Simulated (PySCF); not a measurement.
The scaffold cyclopropyl-X carries different groups X. All species are isolated molecules in the gas phase. One relaxed conformer stands for each flexible species; it need not be the lowest. Strings in code marks are SMILES.

Calculation: M06-2X/def2-TZVP // B3LYP-D3(BJ)/def2-TZVP (PySCF 2.14.0). Excitations are Tamm–Dancoff values on a coarser integration grid. The basis has no diffuse functions, so Rydberg states are missing or too high.

```
species                                               HOMO (eV)  brightest of the four lowest singlets (TDA) (eV)  S1–T1 gap (TDA) (eV)  S1 oscillator strength
----------------------------------------------------  ---------  ------------------------------------------------  --------------------  ----------------------
X = methoxy (`COC1CC1` (C–O–C–C torsion 83°))               ___                                                 –                  0.21                     ___
X = amino (`NC1CC1`)                                      -8.32                                               ___                  0.26                   0.015
X = silyl                                                 -9.42                                               ___                  0.30                   0.000
X = methylthio (`C1CC1SC` (C–S–C–C torsion 76°))          -7.46                                                 –                  0.40                   0.001
X = vinyl (`C=CC1CC1` (C–C–C–C torsion 145°))             -8.00                                              7.31                  2.66                   0.720
X = methylamino (`CNC1CC1` (C–N–C–C torsion 157°))        -7.87                                              7.73                  0.23                     ___
X = thioformyl (`C1(CC1)C=S` (S–C–C–C torsion 147°))      -7.52                                              5.71                  0.38                     ___
X = AlH2 (`[AlH2][CH]1CC1`)                               -8.76                                               ___                  0.29                   0.002
```

Q: Complete the blanks.

A: 
- X = methoxy (`COC1CC1` (C–O–C–C torsion 83°)), HOMO (eV): -8.63
- X = methoxy (`COC1CC1` (C–O–C–C torsion 83°)), S1 oscillator strength: 0.019
- X = amino (`NC1CC1`), brightest of the four lowest singlets (TDA) (eV): 8.25
- X = silyl, brightest of the four lowest singlets (TDA) (eV): 8.24
- X = methylamino (`CNC1CC1` (C–N–C–C torsion 157°)), S1 oscillator strength: 0.007
- X = thioformyl (`C1(CC1)C=S` (S–C–C–C torsion 147°)), S1 oscillator strength: 0.000
- X = AlH2 (`[AlH2][CH]1CC1`), brightest of the four lowest singlets (TDA) (eV): 6.37
